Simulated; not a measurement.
C₃H₆Zn⁺, that is ZnMe(vinyl) with one electron fewer. The state is a doublet with charge 1. Geometry PBE-D4/def2-SVP, that of the neutral singlet; atoms count from 1.

```xyz
10

Zn   -0.0984    0.5037   -0.1816
C     0.5990    1.7995   -1.4507
H     0.6689    1.3690   -2.4714
H     1.6135    2.1447   -1.1614
H    -0.0550    2.6946   -1.5094
C    -0.7821   -0.8000    1.0781
C    -0.2482   -2.0248    1.2755
H    -1.6718   -0.5537    1.6931
H     0.6389   -2.3865    0.7235
H    -0.6648   -2.7467    2.0041
```

(1) Estimate the Mulliken populations from the PBE0/def2-TZVP orbitals of the program.

(2) Where does the spin sit?

(3) And the Mayer bond orders between bonded heavy atoms (over 0.3)?

Results:

(1) 
| atom | charge (e) | spin (α − β) | d electrons |
| --- | --- | --- | --- |
| Zn1 | 0.47 | 0.01 | 10.02 |
| C2 | -0.42 | 0.45 | – |
| H3 | 0.21 | 0.00 | – |
| H4 | 0.21 | 0.00 | – |
| H5 | 0.21 | 0.00 | – |
| C6 | -0.04 | 0.44 | – |
| C7 | -0.29 | -0.06 | – |
| H8 | 0.23 | 0.06 | – |
| H9 | 0.20 | 0.03 | – |
| H10 | 0.22 | 0.07 | – |
Mulliken values and Mayer orders depend strongly on the basis.

(2) Summed by element: Zn 0.01, C 0.83, H 0.16, of 1 unpaired in all. Largest on single atoms: C2 0.45, C6 0.44, H10 0.07.

(3) Zn1–C2 0.79 (1.94 Å); Zn1–C6 0.70 (1.94 Å); C6–C7 2.02 (1.35 Å).
